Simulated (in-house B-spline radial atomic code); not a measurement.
The outermost shell (largest non-relativistic mean radius) with and without relativity; Dirac values are averaged over j. Computed with an all-electron radial atomic-structure program (B-spline basis): non-relativistic Hartree-Fock and Dirac-Hartree-Fock, averages of the configuration (point nuclei without relativity, finite nuclei with it).

```csv
ion,configuration,outermost shell,radius non-relativistic (bohr),radius Dirac (bohr),radius change (%),level non-relativistic (eV),level Dirac (eV),spin-orbit splitting (eV)
V5+,[Ne] 3s2 3p6,3p,0.949,0.94702,-0.20802,-128.263,-128.4,1.0092
Nb5+,[Ar] 3d10 4s2 4p6,4p,1.2428,1.2342,-0.69621,-101.952,-102.44,2.4711
Ta5+,[Xe] 4f14,5p,1.2955,1.2507,-3.4516,-100.136,-103.61,9.8461
Db5+,[Rn] 5f14,6p,1.469,1.3531,-7.8949,-90.168,-99.534,26.215
```

Time and hardware: 8 timed runs behind this needed 0.04 to 2.1 s of wall time each (median 0.39 s), on one thread (processor not recorded).
